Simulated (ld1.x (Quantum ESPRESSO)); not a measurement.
**Er: excitation energies, all-electron against PAW**

erbium (Er), PAW, made with ld1.x (Quantum ESPRESSO) 7.5 (LDA (PZ), scalar-relativistic). Core [Kr] 4d10 4f11, reference 5s2 5p6 5d1 6s1.75 6p0 (charge +0.25). Waves: 5s (bound): rcut 1.70, rcutus 1.90 bohr; 6s (bound): rcut 1.70, rcutus 1.90 bohr; 5p (bound): rcut 2.10, rcutus 2.50 bohr; 6p (bound, empty): rcut 2.10, rcutus 2.50 bohr; 5d (bound): rcut 2.25, rcutus 3.05 bohr; 5d channel at 0.2 Ry: rcut 2.25, rcutus 3.05 bohr. Local part: all-electron potential smoothed inside 2.95 bohr (lloc = -1). Core correction: Bessel-smoothed model core, default radius (core density twice the valence density). Augmentation charge: BESSEL, radius 1.40 bohr.

Energies are relative to the spin-unpolarised reference configuration 5s2 5p6 5d1 6s1.75 6p0; without spin polarisation the order of configurations can differ from experiment. Not all tests gave a result: test run stopped at test 4 of 9 (negative rho).

| valence configuration | charge | ΔE all-electron (eV) | error AE − PS (meV) |
| --- | --- | --- | --- |
| 5s2 5p6 5d1 6s2 6p0 | 0 | -1.302 | +0.4 |
| 5s2 5p6 5d1 6s1 6p0 | +1 | 5.956 | -3.3 |
| 5s2 5p6 5d1 6s0 6p0 | +2 | 19.006 | -23 |

Levels in the configuration 5s2 5p6 5d1 6s2 6p0:

```
level  all-electron (eV)  pseudo (eV)
   5s            -56.146      -56.140
   5p            -29.869      -29.864
   5d             -2.256       -2.254
   6s             -4.563       -4.562
```

The calculation behind this needed 1.7 s on one thread (processor not recorded).
